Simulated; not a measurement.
Relaxation path of [disilazane]+ (intended: bonds 1 H–N, 6 H–Si, 2 N–Si) (all coordinates scaled by 0.88). Calculation: PBE0/def2-TZVP, unrestricted.

```xyz
10

Si     1.3249    -0.2406     0.3190
N      0.0627    -0.0898    -0.5204
Si    -1.3400     0.3307    -0.1009
H      2.2879    -0.3684    -0.5262
H      1.4327     0.8254     1.0287
H      1.2755    -1.2762     1.0905
H      0.0885    -0.5334    -1.2874
H     -1.9387    -0.5871     0.5839
H     -1.9780     0.5461    -1.1985
H     -1.2156     1.3931     0.6113
```
Charge +1, spin multiplicity 2.

Energy above the end point at the optimiser's evaluations (trial steps that it rejected included):

(evaluation, kcal/mol): (1, 143.28); (2, 34.60); (3, 3.55); (4, 1.15); (5, 0.24); (6, 0.11); (7, 0.12); (8, 0.09); (9, 0.06); (10, 0.04); (11, 0.01); (12, 0.01); (13, 0.00); (14, 0.00); (15, 0.00); (16, 0.00); (17, 0.00)

Distances along the way (Å):

```
evaluation  N2–Si3  Si1–N2  Si1–H4
----------  ------  ------  ------
1             1.52    1.52    1.29
4             1.84    1.84    1.46
7             1.81    1.81    1.48
10            1.82    1.82    1.48
13            1.82    1.82    1.48
17            1.82    1.82    1.48
```

Outcome: the intended bonds are there; probably a shallow saddle point (49i cm⁻¹; another run reaches a lower structure with the same bonds) (C2v). The symmetry of the start probably held the run here. Following the imaginary mode down leads 0.06 kcal/mol lower, to a minimum (same bonds; C2). Another start of this set ends 15.8 kcal/mol lower than that end (bonds 3 H–N, 4 H–Si, 1 N–Si, 1 Si–Si; C1). <S²> = 0.76.
